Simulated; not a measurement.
Reactions of CH3BF2S, SMILES `FBSCF`.

Gas-phase electronic energies from the program, PBE0-D4/def2-TZVP geometries. CCSD(T)/CBS adds triple-zeta CCSD(T) − MP2 to the extrapolated MP2 energy (def2 sets, frozen cores). This one scheme is used for every species. Double bonds are as drawn, so ΔE can hold a change between cis and trans. DFT in def2-TZVPP. For Ge, Se outer-core shells are correlated without core-valence functions, which leaves a few kJ/mol of doubt a bond. Scalar relativity is left out up to krypton. Each species was taken in one conformer, which may not be the lowest. Close contacts that the SMILES don't draw, and that count in the energies: F···Al 2.04 Å in `[OH][AlH][S]BF`.

```json
{"reaction": "`FBSCF` + `N=CO` → `O/C=N/BF` + `FCS`", "B2PLYP (eV)": "-0.19", "CCSD(T)/CBS(def2) (eV)": "-0.11"}
{"reaction": "`FBSCF` + `[NH2][GeH2][OH]` → `[NH2][GeH2][O]BF` + `FCS`", "B2PLYP (eV)": "-0.95", "CCSD(T)/CBS(def2) (eV)": "-0.90"}
{"reaction": "`FBSCF` + `C=C(N)[SiH3]` → `C=C(N)BF` + `FCS[SiH3]`", "B2PLYP (eV)": "-0.10", "CCSD(T)/CBS(def2) (eV)": "-0.11"}
{"reaction": "`FBSCF` + `FBS` → `FBBF` + `FCSS`", "B2PLYP (eV)": "2.38", "CCSD(T)/CBS(def2) (eV)": "2.36"}
{"reaction": "`FBSCF` + `N=C=O` → `O=C=NBF` + `FCS`", "B2PLYP (eV)": "-0.43", "CCSD(T)/CBS(def2) (eV)": "-0.38"}
{"reaction": "`FBSCF` + `[OH][AlH][SH]` → `[OH][AlH][S]BF` + `FCS`", "B2PLYP (eV)": "-0.09", "CCSD(T)/CBS(def2) (eV)": "-0.16"}
{"reaction": "`FBSCF` + `BCC[SiH3]` → `BCBF` + `FCSC[SiH3]`", "B2PLYP (eV)": "0.46", "CCSD(T)/CBS(def2) (eV)": "0.45"}
{"reaction": "`FBSCF` + `C[SeH]` → `FB[SeH]` + `CSCF`", "B2PLYP (eV)": "0.03", "CCSD(T)/CBS(def2) (eV)": "-0.01"}
{"reaction": "`FBSCF` + `C=CCO` → `C=CCOCF` + `FBS`", "B2PLYP (eV)": "-0.13", "CCSD(T)/CBS(def2) (eV)": "-0.09"}
{"reaction": "`FBSCF` + `N=CF` → `F/C=N\\CF` + `FBS`", "B2PLYP (eV)": "-0.04", "CCSD(T)/CBS(def2) (eV)": "0.01"}
```

Largest T1 diagnostic: 0.018, for `N=C=O`.

Wall times of runs on species here (4 to 13 atoms): PBE0-D4/def2-TZVPP single point (26 runs), 0.65 to 4.5 s each on 2 to 4 threads; PBE0-D4/def2-TZVP relaxation (26 runs), 3.8 to 64 s each on 2 to 4 threads; CCSD(T)/def2-TZVPP single point (26 runs), 3.2 s to 7.5 min each on 2 to 4 threads, plus one NVIDIA H100 GPU for one of the runs; PBE0-D4/def2-TZVP vibrational analysis (23 runs), 15 s to 2.9 min each on 2 to 4 threads. They ran on various AMD EPYC and Arm Neoverse processors (where recorded). Some hosts and some GPUs were shared, so the times are rough. The program was a development build.
